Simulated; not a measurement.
Harmonic frequencies (cm⁻¹) at PBE0-D4/def2-TZVP from the program: 80, 149, 289, 446, 603, 922, 1056, 1097, 1108, 1166, 1255, 1316, 1421, 1481, 1532, 2640, 3055, 3132.

Each molecule was computed in one conformer, which needn't be the lowest.

(1) Which molecule is it?
A. `OB(F)CF`
B. `COB(F)F`
C. `FBOCF`
D. `B1N[SiH2]1`

## Answers

(1) C.

Wall times of runs on species here: PBE0-D4/def2-TZVP vibrational analysis (4 runs), 46 s to 2.9 min each. They ran on 2 threads of various AMD EPYC and Arm Neoverse processors (where recorded). Some shared hosts; development build.
